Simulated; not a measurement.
Reactions of CCl3NSi (`N#C[Si](Cl)(Cl)Cl`).

Calculated with an electronic-structure code (gas phase, PBE0-D4/def2-TZVP geometries, no zero-point term in ΔE). CBS: MP2 limit from def2 TZ/QZ plus the TZ coupled-cluster correction, frozen cores. This one scheme is used for every species, atoms too. DFT in def2-TZVPP. B3LYP here is the variant with VWN-RPA as its local correlation; programs differ in this. Open shells (•) are unrestricted, without spin–orbit coupling. Spin–orbit coupling would lower the free atoms: a little for C, Cl, Si. For Br outer-core shells are correlated without core-valence functions, so the limit isn't a true one: a few kJ/mol of doubt a bond, and 10 to 20 or more in all where bonds break to atoms. Scalar relativity is left out up to krypton. Each species was taken in one conformer, which may not be the lowest. Close contacts that the SMILES don't draw, and that count in the energies: O···B 1.68 Å in `BCO`.

```csv
reaction,B3LYP-D4 (kJ/mol)
`N#C[Si](Cl)(Cl)Cl` → C• + 3 Cl• + N• + Si•,2376
`N#C[Si](Cl)(Cl)Cl` + CH₃OH → `CO[Si](Cl)(Cl)Cl` + `C#N`,-92
`N#C[Si](Cl)(Cl)Cl` + `CC(C)N` → `CC(C)N[Si](Cl)(Cl)Cl` + `C#N`,-57
`N#C[Si](Cl)(Cl)Cl` + `C=CS` → `C=CS[Si](Cl)(Cl)Cl` + `C#N`,-34
`N#C[Si](Cl)(Cl)Cl` + `BCO` → `BCOC#N` + trichlorosilane,75
`N#C[Si](Cl)(Cl)Cl` + `C#N` → `N#C[Si](Cl)(Cl)C#N` + HCl,72
`N#C[Si](Cl)(Cl)Cl` + CH₃SH → `CSC#N` + trichlorosilane,40
`N#C[Si](Cl)(Cl)Cl` + H₂O → `O[Si](Cl)(Cl)Cl` + `C#N`,-84
`N#C[Si](Cl)(Cl)Cl` + CH₄ → `C[Si](Cl)(Cl)Cl` + `C#N`,14
`N#C[Si](Cl)(Cl)Cl` + HBr → `Cl[Si](Cl)(Cl)Br` + `C#N`,-59
```

Problem. Give the CCSD(T)/CBS values in the same order. (An estimate is asked.)

Solution. The program gave: 2405, -92, -55, -34, 95, 73, 47, -82, 10, -64 kJ/mol.

Largest T1 diagnostic: 0.014, for `C#N`.

Wall-clock times of runs on species here (2 to 16 atoms): PBE0-D4/def2-TZVPP single point (21 runs), 0.2 to 6 s each on 2 to 4 threads, plus one NVIDIA H100 GPU for 2 of the runs; PBE0-D4/def2-TZVP vibrational analysis (20 runs), 0.8 s to 3.6 min each on 2 to 4 threads, plus one NVIDIA H100 GPU for one of the runs. They ran on various AMD EPYC, Arm Neoverse and Intel Xeon processors (where recorded). Some hosts and some GPUs were shared, and the program was a development build.
